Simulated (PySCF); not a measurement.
Calibrating a computed adiabatic ionisation energy

These are calculated values, ωB97X-D3(BJ)/ma-def2-TZVP in PySCF (grid level 2) at geometries from PBE0-D3(BJ)/def2-SVP. Zero-point energies come from unscaled PBE0-D3(BJ)/def2-SVP harmonic frequencies.

| molecule | computed / eV | measured / eV |
| --- | --- | --- |
| `Oc1cccc(Cl)c1` (C6H5ClO) | 8.55 | 8.65 |
| 3-fluorotoluene, `Cc1cccc(F)c1` (C7H7F) | 8.76 | 8.91 |
| chloroprene, `C=CC(=C)Cl` (C4H5Cl) | 8.95 | ? |
| `ClCC(Cl)Cl` (C2H3Cl3) | 10.81 | 11.00 |
| 1,2-dichloroethane, `ClCCCl` (C2H4Cl2) | 11.03 | 11.07 |
| methylene chloride, `ClCCl` (CH2Cl2) | 11.28 | 11.33 |
| methyl fluoride, `CF` (CH3F) | 12.39 | 12.50 |

Task: Fit a straight line to the complete rows and predict the measured value of `C=CC(=C)Cl` (C4H5Cl).

Result: measured = 0.208 + 0.9904·computed (6 points, rms 0.05 eV, correlation 0.999). At 8.95 this gives 9.07 eV; the measured value is 8.83 eV, so the fit is off by 0.24. That is 4.8 times the rms, an unusual miss.

Measured values: NIST Chemistry WebBook, evaluated or the median of agreeing entries.

(chloroprene) Hardware: 1 thread of Arm Neoverse V1, shared with other jobs. Command: `OMP_NUM_THREADS=1 python redox_run.py task.json out`. Structures, frequencies and single points: 7.6 min.
